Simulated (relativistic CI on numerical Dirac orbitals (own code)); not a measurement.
## Radial parameters of Lv⁴²⁺

Computed by Dirac-Coulomb-Breit CI, KLI orbitals optimised for each configuration, model QED (radiative potential, 1s self-energy scaled to tabulated hydrogen-like ionisation energies up to Z = 110 and extrapolated), unscaled Slater integrals (own radial code, finite nucleus).

Slater integrals F^k, G^k are unscaled and averaged over j, outside the closed core [Kr] 4d10 4f14; ζ comes from projecting the Hamiltonian with its Breit term on Σ l·s of the shell.

- 5s2.5p6.5d6: F^2(5d,5d) = 208750, F^4(5d,5d) = 144780, ζ(5d) = 156450 cm⁻¹; <r>(5d) = 0.4932, <r^2>(5d) = 0.2741 (bohr units).
- 5s2.5p6.5d5.5f: F^2(5d,5d) = 208750, F^4(5d,5d) = 144780, ζ(5d) = 156670, F^2(5d,5f) = 201960, F^4(5d,5f) = 138680, G^1(5d,5f) = 247150, G^3(5d,5f) = 160500, G^5(5d,5f) = 118190, ζ(5f) = 30060 cm⁻¹; <r>(5d) = 0.4932, <r^2>(5d) = 0.2741, <r>(5f) = 0.512, <r^2>(5f) = 0.2975 (bohr units).
- 5s2.5p5.5d7: ζ(5p) = 1.6965e+06, F^2(5d,5d) = 208820, F^4(5d,5d) = 144830, F^2(5p,5d) = 214090, G^1(5p,5d) = 258710, G^3(5p,5d) = 166080, ζ(5d) = 157060 cm⁻¹; <r>(5p) = 0.4528, <r^2>(5p) = 0.2308, <r>(5d) = 0.493, <r^2>(5d) = 0.2739 (bohr units).

Q: Give the Racah parameters of the d shell in 5s2.5p6.5d6.

A: B = F²/49 − 5F⁴/441 = 2619 cm⁻¹ and C = 35F⁴/441 = 11490 cm⁻¹.

Averages of the first 10 configurations, taken without configuration mixing, which lowers the lowest level and can move excited configurations by several eV; other configurations of the list can lie among them:

```csv
Configuration,Parity,States,Average energy above the lowest level (eV)
5s2.5p6.5d6,even,210,81.6
5s2.5p6.5d5.5f,odd,3528,336.7
5s2.5p5.5d7,odd,720,407.6
5s2.5p4.5d8,even,675,736.6
5s2.5p6.5d5.5g,even,4536,575.8
5s2.5p6.5d5.6s,even,504,398.4
5s.5p6.5d7,even,240,746.6
5s2.5p6.5d4.5f.6s,odd,5880,654.8
5s2.5p6.5d5.6p,odd,1512,550.3
5s2.5p6.5d4.6s2,even,210,719.5
```

Timing: the run behind this took 5.4 s of wall time on one thread (processor not recorded).
